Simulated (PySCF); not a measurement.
SMILES O=C[SiH2][GeH3] (PBE/def2-SVP optimised geometry):

```
10

O      2.403     0.033    -0.002
C      1.761    -1.001     0.000
Si    -0.195    -1.001     0.000
Ge    -0.856     1.297     0.000
H      2.297    -2.006     0.002
H     -0.670    -1.760    -1.215
H     -0.670    -1.761     1.214
H     -0.309     2.003    -1.266
H     -2.403     1.423     0.006
H     -0.298     2.006     1.259
```

Level of theory: PBE/def2-TZVP run with PySCF.

Problem. What are the frontier orbital energies and the dipole moment?

Solution. HOMO-2 -8.24 eV, HOMO-1 -7.41 eV, HOMO -5.76 eV, LUMO -2.92 eV, LUMO+1 -0.94 eV; dipole moment 1.80 D.

On the same geometry PBE0/def2-TZVP in PySCF 2.14.0 gives HOMO-2 -9.53 eV, HOMO-1 -8.56 eV, HOMO -7.19 eV, LUMO -1.76 eV, LUMO+1 -0.13 eV; dipole moment 2.01 D.

Meta-Löwdin charges at PBE/def2-TZVP: O1 -0.33, C2 0.08, Si3 0.28, Ge4 0.07, H5 0.07, H6 -0.05, H7 -0.05, H8 -0.02, H9 -0.03, H10 -0.02.
